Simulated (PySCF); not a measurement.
Several orderings of computed values.

Each SMILES stands for a single optimised conformer of the isolated species, non-relativistic unless stated; the electronic structure was computed with PySCF and density fitting.

The conformers computed, where there is a choice (atom-mapped SMILES and torsion angles):
- `[CH2:1]=[C:2]([CH2:3][SiH3:4])[O:5][C:6]([CH3:7])=[O:8]`: C1–C2–C3–Si4 113°, C1–C2–O5–C6 131°, C2–O5–C6–C7 177°
- `[CH3:1][CH2:2][S:3][S:4]/[CH:5]=[CH:6]/[CH:7]=[O:8]`: C1–C2–S3–S4 -69°, C2–S3–S4–C5 94°, S3–S4–C5–C6 -175°, C5–C6–C7–O8 -179°
- `[CH3:1][O:2][C:3](=[O:4])[c:5]1[cH:6][cH:7][o:8][n:9]1`: C1–O2–C3–O4 0°, O2–C3–C5–C6 180°
- `[CH2:1]=[CH:2][SiH2:3][SiH2:4][SiH3:5]`: C1–C2–Si3–Si4 111°, C2–Si3–Si4–Si5 180°
- `[O:1]=[C:2]([OH:3])[CH2:4][CH2:5][CH:6]1[CH:7]=[CH:8]1`: O1–C2–C4–C5 -35°, C2–C4–C5–C6 -70°, C4–C5–C6–C7 87°, H–O3–C2–O1 -1°
- `[CH3:1][O:2][C:3](=[O:4])[C@@H:5]([F:6])[CH2:7][Cl:8]`: C1–O2–C3–O4 1°, O2–C3–C5–F6 19°, C3–C5–C7–Cl8 160°
- `[CH3:1][SiH:2]([CH3:3])/[CH:4]=[CH:5]/[C:6](=[O:7])[OH:8]`: C1–Si2–C4–C5 120°, C4–C5–C6–O7 0°, H–O8–C6–C5 180°
- `[CH2:1]=[CH:2][C:3](=[O:4])[C:5](=[O:6])[CH2:7][CH3:8]`: C1–C2–C3–O4 2°, C2–C3–C5–O6 -6°, C3–C5–C7–C8 179°
- `[CH:1]#[C:2][C@@H:3]1[CH2:4][C@H:5]([CH2:6][Cl:7])[C:8]1=[O:9]`: C4–C5–C6–Cl7 73°

The conformers of `O=C[C@H]1COCC[SiH2]1` aren't listed.

Task: Rank by smallest rotational constant, lowest first (GFN2-xTB).
A. `O=C(O)CCC1C=C1`
B. `C([SiH2][SiH2][SiH3])=C`
C. `COC(=O)c1ccon1`
D. `CCSS/C=C/C=O`
E. `C=C(C[SiH3])OC(C)=O`

Result: D (0.540 GHz), B (0.788 GHz), C (0.875 GHz), E (0.973 GHz), A (1.209 GHz).

Task: Rank by electronic spatial extent ⟨r²⟩ about the centre of nuclear charge, lowest first (CAM-B3LYP/def2-SVPD at GFN2-xTB geometries).
A. `COC(=O)c1ccon1`
B. `C[SiH](C)/C=C/C(=O)O`
C. `C=C(C[SiH3])OC(C)=O`
D. `COC(=O)[C@@H](F)CCl`
E. `FCC#CC#CC(Cl)Cl`

Result: A (1251 bohr²), C (1332 bohr²), D (1510 bohr²), B (1846 bohr²), E (3268 bohr²).

Task: By how much do the two ends of that ranking differ?

Result: By 2017 bohr², between `FCC#CC#CC(Cl)Cl` and `COC(=O)c1ccon1`.

Task: Rank by lowest triplet excitation (Tamm–Dancoff), highest first (TDA CAM-B3LYP/def2-SVPD at GFN2-xTB geometries).
A. `C=C(C[SiH3])OC(C)=O`
B. `COC(=O)[C@@H](F)CCl`
C. `C=CC(=O)C(=O)CC`
D. `COC(=O)c1ccon1`
E. `CCSS/C=C/C=O`
F. `FCC#CC#CC(Cl)Cl`

Result: B (5.37 eV), A (4.23 eV), D (4.09 eV), F (3.64 eV), E (3.21 eV), C (2.18 eV).

Task: Rank by HOMO–LUMO gap, lowest first (CAM-B3LYP/def2-SVPD at GFN2-xTB geometries).
A. `C=CC(=O)C(=O)CC`
B. `C1OC[C@@H]([SiH2]C1)C=O`
C. `C=C(C[SiH3])OC(C)=O`
D. `C#C[C@@H]1C[C@H](CCl)C1=O`
E. `COC(=O)[C@@H](F)CCl`
F. `ClC(C#CC#CCF)Cl`
G. `C1C(C=1)CCC(O)=O`

Result: A (6.95 eV), F (8.16 eV), D (8.59 eV), B (8.88 eV), C (9.26 eV), G (9.61 eV), E (10.44 eV).

Task: Rank by static isotropic polarisability, highest first (CAM-B3LYP/def2-SVPD at GFN2-xTB geometries).
A. `C=C[SiH2][SiH2][SiH3]`
B. `FCC#CC#CC(Cl)Cl`
C. `COC(=O)[C@@H](F)CCl`
D. `C[SiH](C)/C=C/C(=O)O`
E. `O=C[C@H]1COCC[SiH2]1`
F. `C=CC(=O)C(=O)CC`
G. `c1(C(=O)OC)nocc1`
H. `C=C(C[SiH3])OC(C)=O`

Result: A (114.9 au), B (113.4 au), D (97.1 au), H (94.1 au), E (88.2 au), F (77.5 au), G (73.1 au), C (70.7 au).

Task: Give the two extremes of that set as polarisability volumes in Å³.

Result: `COC(=O)[C@@H](F)CCl`: 10.48 Å³; `C=C[SiH2][SiH2][SiH3]`: 17.03 Å³.

Task: Rank by lowest singlet excitation, highest first (TDDFT CAM-B3LYP/def2-SVPD at GFN2-xTB geometries).
A. `C=CC(=O)C(=O)CC`
B. `CCSS/C=C/C=O`
C. `O=C(C)OC(=C)C[SiH3]`
D. `COC(=O)c1ccon1`
E. `C=C[SiH2][SiH2][SiH3]`
F. `FCC#CC#CC(Cl)Cl`

Result: E (6.42 eV), C (5.75 eV), D (5.36 eV), F (4.28 eV), B (3.89 eV), A (2.67 eV).

Cost: 11 timed runs behind this (TDDFT CAM-B3LYP/def2-SVPD; inputs of 12 to 18 atoms) took 29 s to 3 min of wall time each (median 84 s), on one thread of various AMD EPYC, Arm Neoverse and Intel Xeon processors (where recorded). Some hosts were shared with other jobs.
